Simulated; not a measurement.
The numbers below are computed, except where a source is named.
U19+, configuration [Xe] 4f14 5d5.

Code: a radial shooting solver on a logarithmic mesh with Libxc functionals. Model: scalar-relativistic Kohn-Sham, SCAN, spin-polarised, spherical densities, finite nucleus; open shells are filled with parallel spins first (spin-orbit coupling, left out, can overturn this in heavy ions); meta-GGA in the generalised Kohn-Sham scheme; Fermi nuclear charge, rms radius 5.8571 fm.

Energy parts (hartree):
part                       energy
total                 -27844.6854
kinetic                32722.8889
electron-nucleus      -69386.0682
Hartree                 9276.9578
exchange-correlation    -458.4639

Orbitals (lengths in bohr, moments of r in powers of bohr; r(max) is where P^2 peaks):
1s up: occ. 1; eigenvalue (hartree) -4279.386; r(max) 0.008129; <r^2> 0.0002620
1s down: occ. 1; eigenvalue (hartree) -4279.383; r(max) 0.008128; <r^2> 0.0002620
2s up: occ. 1; eigenvalue (hartree) -813.5098; r(max) 0.04828; <r^2> 0.003909
2s down: occ. 1; eigenvalue (hartree) -813.4759; r(max) 0.04828; <r^2> 0.003910
2p up: occ. 3; eigenvalue (hartree) -678.6478; r(max) 0.04126; <r^2> 0.003495
2p down: occ. 3; eigenvalue (hartree) -678.6124; r(max) 0.04126; <r^2> 0.003495
3s up: occ. 1; eigenvalue (hartree) -216.8186; r(max) 0.1365; <r^2> 0.02500
3s down: occ. 1; eigenvalue (hartree) -216.8022; r(max) 0.1366; <r^2> 0.02500
3p up: occ. 3; eigenvalue (hartree) -179.2072; r(max) 0.1393; <r^2> 0.02682
3p down: occ. 3; eigenvalue (hartree) -179.1862; r(max) 0.1393; <r^2> 0.02681
3d up: occ. 5; eigenvalue (hartree) -146.4225; r(max) 0.1140; <r^2> 0.02236
3d down: occ. 5; eigenvalue (hartree) -146.3870; r(max) 0.1141; <r^2> 0.02236
4s up: occ. 1; eigenvalue (hartree) -66.14083; r(max) 0.3040; <r^2> 0.1150
4s down: occ. 1; eigenvalue (hartree) -66.08188; r(max) 0.3042; <r^2> 0.1150
4p up: occ. 3; eigenvalue (hartree) -53.76594; r(max) 0.3244; <r^2> 0.1339
4p down: occ. 3; eigenvalue (hartree) -53.71252; r(max) 0.3246; <r^2> 0.1337
4d up: occ. 5; eigenvalue (hartree) -41.24491; r(max) 0.3274; <r^2> 0.1458
4d down: occ. 5; eigenvalue (hartree) -41.17976; r(max) 0.3276; <r^2> 0.1454
4f up: occ. 7; eigenvalue (hartree) -28.03948; r(max) 0.2843; <r^2> 0.1437
4f down: occ. 7; eigenvalue (hartree) -27.96727; r(max) 0.2844; <r^2> 0.1428
5s up: occ. 1; eigenvalue (hartree) -25.20523; r(max) 0.6266; <r^2> 0.4715
5s down: occ. 1; eigenvalue (hartree) -24.88979; r(max) 0.6236; <r^2> 0.4680
5p up: occ. 3; eigenvalue (hartree) -21.17030; r(max) 0.6886; <r^2> 0.5715
5p down: occ. 3; eigenvalue (hartree) -20.82477; r(max) 0.6871; <r^2> 0.5681
5d up: occ. 5; eigenvalue (hartree) -16.71924; r(max) 0.7568; <r^2> 0.7066

The highest occupied level is 5d up at -454.95 eV. Summed over all electrons, <r^2> = 12.85 bohr^2, which gives a Langevin (diamagnetic) susceptibility term of -10.2 x 10^-6 cm^3/mol.

Empty levels of this run are not shown, since the potential may be unsettled where no density lies.

The calculation behind this took 0.34 s (wall time) on one thread (processor not recorded).
